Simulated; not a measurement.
Results of a calculation; reference values are marked as such.
Species: the silicon ion Si2+. Configuration: [Ne] 3s2. Code: a radial shooting solver on a logarithmic mesh with Libxc functionals. Model: scalar-relativistic Kohn-Sham, PBE, spin-polarised, spherical densities, point nucleus.

Local quantities along the radius. ELF = 1/(1 + alpha^2) is the electron localisation function; alpha = (tau - tau_W)/tau_unif compares the Pauli kinetic energy density with that of the uniform gas (summed over spins). tau is taken from the large components.

```
   r/bohr * ELF (the largest magnitude, 1, reaches the edge; | marks zero)
 0.006598 |                                                      *
 0.007439 |                                                      *
 0.008388 |                                                      *
 0.009457 |                                                      *
  0.01066 |                                                      *
  0.01212 |                                                      *
  0.01366 |                                                      *
  0.01541 |                                                      *
  0.01737 |                                                      *
  0.01958 |                                                      *
  0.02208 |                                                      *
   0.0251 |                                                      *
   0.0283 |                                                      *
   0.0319 |                                                      *
  0.03597 |                                                      *
  0.04056 |                                                      *
  0.04573 |                                                      *
  0.05156 |                                                      *
   0.0586 |                                                      *
  0.06607 |                                                      *
   0.0745 |                                                     *
  0.08399 |                                                    *
   0.0947 |                                                  *
   0.1068 |                                              *
   0.1214 |                                      *
   0.1368 |                           *
   0.1543 |                 *
   0.1739 |            *
   0.1961 |          *
   0.2211 |            *
   0.2513 |                  *
   0.2834 |                           *
   0.3195 |                                    *
   0.3602 |                                         *
   0.4062 |                                             *
   0.4579 |                                              *
   0.5205 |                                               *
   0.5868 |                                              *
   0.6617 |                                            *
    0.746 |                                       *
   0.8411 |                            *
   0.9484 |              *
    1.069 |      *
    1.215 |    *
     1.37 |       *
    1.545 |                     *
    1.742 |                                          *
    1.964 |                                                    *
    2.214 |                                                      *
    2.517 |                                                      *
    2.838 |                                                      *
    3.199 |                                                      *
    3.607 |                                                      *
    4.067 |                                                      *
    4.586 |                                                      *
    5.212 |                                                      *
    5.877 |                                                      *
    6.626 |                                                      *
```

On this mesh the ELF has minima near r = 0.20, 1.2 bohr, which separate the shells, and maxima near 0.52 (0.87).

Self-consistent cycle (total energy in hartree, residual of the potential): 1: -287.822001, 4e+00; 2: -288.554576, 2e+00; 3: -288.961233, 2e-01; 4: -288.963472, 1e-01; 5: -288.964568, 3e-02; 6: -288.964675, 6e-04; 7: -288.964675, 9e-05; 8: -288.964675, 3e-06; 9: -288.964675, 2e-06; 10: -288.964675, 2e-07; 11: -288.964675, 1e-07; 12: -288.964675, 1e-08; 13: -288.964675, 4e-10.

The run behind this needed 0.1 s of wall time on one thread of Arm Neoverse V2. The host was shared with other jobs, which can slow a run.
